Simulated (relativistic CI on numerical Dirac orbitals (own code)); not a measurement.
## Fm89+: sensitivity of the levels to the model

Base calculation: Dirac-Coulomb-Breit CI, orbitals from a KLI potential per configuration, QED by a radiative potential, unscaled Slater integrals.

Configuration list (outside the closed core [Ne]): 3s, 3p, 3d, 4s, 4p, 4d, 4f, 5s, 5p, 5d, 5f, 5g, 6s, 6p, 6d. Levels of other configurations are missing.

The lowest level and the first level of each name with at least 55 % of one term (blank where a level has no safe partner in the second run):

```
    Level  Base (eV)  Shift (eV)
 3s ²S1/2        0.0         0.0
3p ²P°1/2      263.8       -13.2
3p ²P°3/2     1919.0        +2.8
 3d ²D3/2     2189.9        +6.0
 3d ²D5/2     2525.7       +12.9
 4s ²S1/2     6958.8       +12.0
4p ²P°1/2     7065.8        +6.9
4p ²P°3/2     7742.5       +12.6
 4d ²D3/2     7844.9       +14.3
 4d ²D5/2     7990.0       +17.0
4f ²F°5/2     8039.0       +18.8
4f ²F°7/2     8103.2       +19.2
 5s ²S1/2    10018.6       +15.8
5p ²P°1/2    10071.6       +13.3
5p ²P°3/2    10410.3       +16.0
 5d ²D3/2    10460.3       +16.9
 5d ²D5/2    10535.0       +18.2
5f ²F°5/2    10559.6       +19.0
5f ²F°7/2    10592.7       +19.2
 5g ²G7/2    10595.9       +19.3
 5g ²G9/2    10615.4       +19.3
 6s ²S1/2    11624.1       +17.3
```

At this charge energies of transitions that change n are usually good to better than 1 %, and those within a shell (Δn = 0) to a few per cent.

One thing was changed in a second run, which moved the levels as shown. Which?
A. non-relativistic limit
B. QED terms removed
C. Breit term removed
D. configuration mixing switched off

C. Breit term removed. The Breit term mainly narrows fine-structure intervals, so removing it widens them.

Timing: of two timed runs behind this, the shorter needed 0.36 s of wall time and the longer 0.88 s, on one thread (processor not recorded).
